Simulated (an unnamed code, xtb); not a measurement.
## Isomers of C4H3NO3 in order of energy

10 gas-phase structures of C4H3NO3, from a drawn sample of its isomers (lower ones may exist). Each was relaxed with GFN2-xTB:

A. `O=C(O)c1cnoc1`, a singlet
B. `O=COc1cnco1`, a singlet
C. `N#C[C@@H]1OCC(=O)O1`, a singlet
D. `O=COc1ccno1`, a singlet
E. `C=NC1=COC(=O)O1`, a singlet
F. `O=COc1ncco1`, a singlet
G. `N#C[C@@H]1OCOC1=O`, a singlet
H. `O=COc1ccon1`, a singlet
I. `O=C(O)c1ccon1`, a singlet
J. `O=C(O)c1ncco1`, a singlet

Question: Estimate their order in r2SCAN-D4/def2-SVP//GFN2-xTB energy at these geometries, lowest first.

Answer: Calculated order at r2SCAN-D4/def2-SVP//GFN2-xTB: J (0.000), B (0.661), F (0.706), E (0.785), A (0.878), I (1.049), C (1.098), G (1.107), D (1.658), H (1.673) eV. Less than 1 kcal/mol parts C and G; D and H, so the order within those pairs means little.

Energies above the lowest of each column, in eV; the last columns are at r2SCAN-D4/def2-SVP geometries and were run for some of them only (a dash: not run or not comparable):

```tsv
structure	GFN2-xTB	HF/STO-3G	r2SCAN-D4/def2-SVP//GFN2-xTB	r2SCAN-D4/def2-SVP	CCSD(T)/def2-SVP + ΔMP2/def2-TZVPP
J	0.000	0.660	0.000	0.000	0.000
B	0.155	0.750	0.661	0.645	0.630
F	0.089	0.746	0.706	0.641	0.565
E	0.169	1.235	0.785	0.790	–
A	0.972	1.071	0.878	–	–
I	1.136	1.155	1.049	–	–
C	1.167	0.000	1.098	–	–
G	1.092	0.068	1.107	–	–
D	1.296	1.232	1.658	–	–
H	1.256	1.361	1.673	–	–
```

CCSD(T)/def2-SVP + ΔMP2/def2-TZVPP puts J lowest of those it was run on; HF/STO-3G picks C. CCSD(T)/def2-SVP + ΔMP2/def2-TZVPP orders those it was run on as J (0.000), F (0.565), B (0.630) eV. Flexible structures stand in one conformer each, not always the lowest. Frequencies (GFN2-xTB) were run for B, F, J alone. ΔMP2 is the change of the MP2 energy from the smaller to the larger basis.

Over these structures GFN2-xTB departs from r2SCAN-D4/def2-SVP//GFN2-xTB by 0.275 eV on average once a common shift is removed. The r2SCAN-D4/def2-SVP//GFN2-xTB energy: about 2.1 s on a shared host (unnamed code, xtb 6.7.1).

Hardware for the timed runs behind this: 2 threads of Intel Xeon at 2.7 GHz. The machines were shared, and the unnamed code was a development build.
